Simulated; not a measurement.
The gradient vanishes at this geometry of CH2BO.

```xyz
5

C     -0.1175     0.0043     0.1770
B      1.1571    -0.0237    -0.2715
O     -1.2897     0.0318     0.7358
H      2.2525    -0.0483    -0.7006
H     -2.0022     0.0360     0.0594
```
Charge 0, spin multiplicity 2.

Minimum or saddle, according to PBE/def2-TZVP, unrestricted?

Minimum. Modes (cm⁻¹): 242, 356, 552, 558, 1016, 1216 (the lowest ones). Another start of this set ends 77.2 kcal/mol lower at this level (bonds 1 B–C, 1 B–O, 2 C–H; C2v). At this point <S²> = 0.75.
